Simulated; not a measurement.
Question: The table gives one normalised radial function P(r) = r R(r) of Rf3+ in [Rn] 5f13 7s1 7p1 (r in bohr). Method: scalar-relativistic Kohn-Sham, LDA (Slater exchange, Perdew-Wang correlation), spin-polarised, spherical densities, point nucleus; open shells are filled with parallel spins first (spin-orbit coupling, left out, can overturn this in heavy ions); computed with a radial shooting solver on a logarithmic mesh with Libxc functionals.

r,P
0.002764,0.1608
0.003217,0.1644
0.003776,0.1655
0.004431,0.1627
0.005199,0.1551
0.006053,0.1425
0.007103,0.1224
0.008336,0.0945
0.009782,0.0582
0.01148,0.0138
0.01336,-0.0349
0.01568,-0.0905
0.0184,-0.1461
0.0216,-0.1952
0.02514,-0.2282
0.0295,-0.2393
0.03462,-0.2172
0.04063,-0.1559
0.04768,-0.0560
0.05551,0.0649
0.06514,0.1968
0.07644,0.2994
0.08971,0.3335
0.1044,0.2746
0.1226,0.1121
0.1438,-0.1184
0.1688,-0.3402
0.1981,-0.4556
0.2306,-0.3963
0.2706,-0.1465
0.3175,0.2155
0.3726,0.5353
0.4338,0.6510
0.5091,0.4883
0.5974,0.0700
0.701,-0.4542
0.8227,-0.8987
0.9577,-1.1259
1.124,-1.1278
1.319,-0.9423
1.548,-0.6704
1.802,-0.4191
2.114,-0.2175
2.481,-0.0942
2.912,-0.0334
3.417,-0.0095
3.978,-0.0022
4.668,-0.0004
5.478,0.0000
6.429,0.0000
7.484,0.0000
8.783,0.0000
10.31,0.0000

Which n and l does it have? It may be an empty orbital.

Answer: n = 6, l = 0: the number of nodes gives n - l - 1 = 5, the rise at small r (about r^(l+1), flatter next to the nucleus through relativity) gives l, and the extent must fit the shell. The curve is that of 6s down; the table hardly tells the two spins apart. 6s down: eigenvalue -114.67 eV, 5 radial nodes at r = 0.0120, 0.0513, 0.133, 0.289, 0.611 bohr, <r> = 1.12 bohr, 90 % of the charge inside 1.59 bohr.

Time and hardware: the run behind this took 0.36 s of wall time on one thread (processor not recorded).
